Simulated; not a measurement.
Reaction (formal exchange of groups at a B–C bond): `CB(O)C(=N)S` + `BCS` → `BCB(C)O` + `N=C(S)S`

Calculated with an electronic-structure code (gas phase, PBE0-D4/def2-TZVP geometries, no zero-point term in ΔE). CBS: MP2 limit from def2 TZ/QZ plus the TZ coupled-cluster correction, frozen cores. DFT in def2-TZVPP. HSE06 is defined as in plane-wave codes. Each species was taken in one conformer, which may not be the lowest.

```tsv
level	ΔE (kJ/mol)	difference from CCSD(T)/CBS
revPBE-D4	-42.2	-11.7
r2SCAN-D4	-41.4	-10.9
HSE06-D4	-36.7	-6.2
BHLYP-D4	-28.6	1.9
ωB97X-V	-29.7	0.8
HSE06	-36.9	-6.4
BHLYP	-28.4	2.1
LC-ωPBE	-32.4	-1.9
HF/def2-SVP	-20.6	9.9
MP2/def2-SVP	-42.5	-12.0
CCSD/def2-SVP	-34.2	-3.7
CCSD(T)/def2-SVP	-36.9	-6.4
SCS-MP2/def2-QZVPP	-31.9	-1.4
HF/CBS(def2)	-21.3	9.2
MP2/CBS(def2)	-36.5	-6.0
CCSD/CBS(def2)	-27.9	2.6
CCSD(T)/CBS	-30.5	0
```

(1) What do rigid-rotor, harmonic-oscillator terms from PBE0-D4/def2-TZVP frequencies (298.15 K, 1 bar) make of the CCSD(T)/CBS value? (Estimate.)

Largest T1 diagnostic among the species: 0.014.

Answers

(1) The calculation gave: ΔZPE = +1.7 kJ/mol, ΔH = -30.0 kJ/mol, ΔS = -12 J/(mol·K), ΔG = -26.5 kJ/mol. Modes under 50 cm⁻¹ make the entropy rough.

From PBE to PBE0 (25 % exact exchange), in def2-TZVPP and without D4, ΔE moves by +4.8 kJ/mol. Leaving LDA and LC-ωPBE aside and taking each functional with its dispersion term where it has one, the values spread over 13.6 kJ/mol, from revPBE-D4 to BHLYP-D4. In def2-TZVPP, CCSD(T) changes the Hartree–Fock value by −9.8 kJ/mol (the triples alone add −2.5 kJ/mol) and MP2 changes it by −15.9 kJ/mol.

CCSD(T)/CBS has its own doubt, a few kJ/mol and more with outer-core shells, so smaller differences from it don't rank the levels.

Wall times of runs on species here (7 to 13 atoms): revPBE-D4/def2-TZVPP single point (4 runs), 1.6 to 4.6 s each; LC-wPBE/def2-TZVPP single point (4 runs), 2 to 2.7 s each; PBE0-D4/def2-TZVPP single point (4 runs), 2.2 to 9.5 s each; wB97X-V/def2-TZVPP single point (4 runs), 6.5 to 8 s each; PBE0-D4/def2-TZVP relaxation (4 runs), 28 s to 1.8 min each; PBE0-D4/def2-TZVP vibrational analysis (4 runs), 62 s to 3 min each. They ran on 2 to 4 threads of AMD EPYC 7R43 or Arm Neoverse V1. The hosts were shared, and the program was a development build.
